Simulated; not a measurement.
Program: an electronic-structure code. Geometries: PBE0-D4/def2-TZVP. ΔE: electronic, gas phase. CBS: MP2 limit from def2 TZ/QZ plus the TZ coupled-cluster correction, frozen cores. This one scheme is used for every species. Functionals use def2-TZVPP. B3LYP here is the variant with VWN-RPA as its local correlation; programs differ in this. For Br outer-core shells are correlated without core-valence functions, which leaves a few kJ/mol of doubt a bond. Scalar relativity is left out up to krypton. One conformer a species, not always the lowest.

Reaction (formal exchange of groups at a C–Br bond): `F[SiH2]CBr` + `[CH3][AlH2]` → `[CH3][AlH][CH2][SiH2]F` + HBr

```json
{"level": "PBE-D4", "ΔE (kcal/mol)": "-20.8", "difference from CCSD(T)/CBS": "0.1"}
{"level": "r2SCAN-D4", "ΔE (kcal/mol)": "-21.9", "difference from CCSD(T)/CBS": "-1.0"}
{"level": "PBE0-D4", "ΔE (kcal/mol)": "-21.3", "difference from CCSD(T)/CBS": "-0.4"}
{"level": "B3LYP-D4", "ΔE (kcal/mol)": "-19.9", "difference from CCSD(T)/CBS": "1.0"}
{"level": "ωB97X-V", "ΔE (kcal/mol)": "-20.1", "difference from CCSD(T)/CBS": "0.8"}
{"level": "ωB97M-V", "ΔE (kcal/mol)": "-21.1", "difference from CCSD(T)/CBS": "-0.2"}
{"level": "B2PLYP", "ΔE (kcal/mol)": "-20.1", "difference from CCSD(T)/CBS": "0.8"}
{"level": "PBE", "ΔE (kcal/mol)": "-20.5", "difference from CCSD(T)/CBS": "0.4"}
{"level": "r2SCAN", "ΔE (kcal/mol)": "-21.7", "difference from CCSD(T)/CBS": "-0.8"}
{"level": "PBE0", "ΔE (kcal/mol)": "-21.0", "difference from CCSD(T)/CBS": "-0.1"}
{"level": "B3LYP", "ΔE (kcal/mol)": "-19.6", "difference from CCSD(T)/CBS": "1.3"}
{"level": "HF/def2-TZVPP", "ΔE (kcal/mol)": "-17.9", "difference from CCSD(T)/CBS": "3.0"}
{"level": "MP2/def2-TZVPP", "ΔE (kcal/mol)": "-21.2", "difference from CCSD(T)/CBS": "-0.3"}
{"level": "SCS-MP2/def2-TZVPP", "ΔE (kcal/mol)": "-19.7", "difference from CCSD(T)/CBS": "1.2"}
{"level": "CCSD/def2-TZVPP", "ΔE (kcal/mol)": "-20.6", "difference from CCSD(T)/CBS": "0.3"}
{"level": "CCSD(T)/def2-TZVPP", "ΔE (kcal/mol)": "-20.8", "difference from CCSD(T)/CBS": "0.1"}
{"level": "HF/def2-QZVPP", "ΔE (kcal/mol)": "-18.0", "difference from CCSD(T)/CBS": "2.9"}
{"level": "MP2/def2-QZVPP", "ΔE (kcal/mol)": "-21.3", "difference from CCSD(T)/CBS": "-0.4"}
{"level": "SCS-MP2/def2-QZVPP", "ΔE (kcal/mol)": "-19.8", "difference from CCSD(T)/CBS": "1.1"}
{"level": "HF/CBS(def2)", "ΔE (kcal/mol)": "-18.1", "difference from CCSD(T)/CBS": "2.8"}
{"level": "MP2/CBS(def2)", "ΔE (kcal/mol)": "-21.3", "difference from CCSD(T)/CBS": "-0.4"}
{"level": "CCSD/CBS(def2)", "ΔE (kcal/mol)": "-20.7", "difference from CCSD(T)/CBS": "0.2"}
{"level": "CCSD(T)/CBS", "ΔE (kcal/mol)": "-20.9", "difference from CCSD(T)/CBS": "0"}
```

Largest T1 diagnostic among the species: 0.011.

In def2-TZVPP, CCSD(T) changes the Hartree–Fock value by −2.8 kcal/mol (the triples alone add −0.2 kcal/mol) and MP2 changes it by −3.3 kcal/mol.

CCSD(T)/CBS has its own doubt, a few kJ/mol and more with outer-core shells, so smaller differences from it don't rank the levels.

Wall times of runs on species here (2 to 13 atoms): PBE-D4/def2-TZVPP single point (4 runs), 0.55 to 3.3 s each on 2 to 4 threads; B3LYP-D4/def2-TZVPP single point (4 runs), 0.55 to 7 s each on 2 to 4 threads; B97M-V/def2-TZVPP single point (3 runs), 1.4 to 6.5 s each on 2 to 4 threads; PBE0-D4/def2-TZVP relaxation (4 runs), 2.5 to 76 s each on 2 to 4 threads; PBE0-D4/def2-TZVP vibrational analysis (3 runs), 3.5 to 88 s each on 2 to 4 threads; CCSD(T)/def2-QZVPP single point (2 runs), 6.5 s to 6.2 min each on 2 threads. They ran on various AMD EPYC and Arm Neoverse processors (where recorded). Some hosts were shared with other jobs. The program was a development build.
